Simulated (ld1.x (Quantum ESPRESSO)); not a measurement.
## Reading a pseudo-wave (Fr (Z = 87))

Columns: radius, all-electron u(r) and pseudo u(r) of the 7p shell (level -0.58 eV) of francium in the configuration [Rn] 7s1 7p0; PBEsol, scalar-relativistic, TM scheme, ld1.x (Quantum ESPRESSO) 7.5.

```csv
r (bohr),all-electron,pseudo
0.210,0.0224,-0.0079
0.420,0.0037,-0.0292
0.630,-0.0798,-0.0578
0.840,-0.0529,-0.0857
1.050,0.0212,-0.1058
1.260,0.0881,-0.1142
1.470,0.1295,-0.1118
1.680,0.1447,-0.1024
1.890,0.1389,-0.0904
2.100,0.1184,-0.0796
2.310,0.0882,-0.0720
2.520,0.0524,-0.0688
2.730,0.0140,-0.0705
2.940,-0.0250,-0.0777
3.150,-0.0632,-0.0911
3.360,-0.0999,-0.1114
3.570,-0.1345,-0.1375
3.780,-0.1667,-0.1670
3.990,-0.1965,-0.1965
4.200,-0.2238,-0.2238
4.410,-0.2488,-0.2488
4.620,-0.2713,-0.2713
4.830,-0.2915,-0.2915
5.040,-0.3095,-0.3095
5.250,-0.3253,-0.3253
5.460,-0.3389,-0.3389
```

Question: How many radial nodes do the two functions have?

Answer: The all-electron 7p function has n − l − 1 = 5 (the table is too coarse to show those close to the nucleus); the pseudo-wave has 0, since the states of the same l below it are removed with the core.

Question: At about which radius was the pseudo-wave matched?

Answer: 4.10 bohr. The columns agree to 0.0005 from 3.78 bohr on; several derivatives are matched, so the curves merge somewhat inside the radius.

Question: Is the pseudo-wave norm-conserving?

Answer: Yes: the TM scheme keeps the norm inside the radius equal to the all-electron one, which fixes the energy derivative of the logarithmic derivative at the level.

The calculation behind this needed 2.3 s of wall time on one thread (processor not recorded).
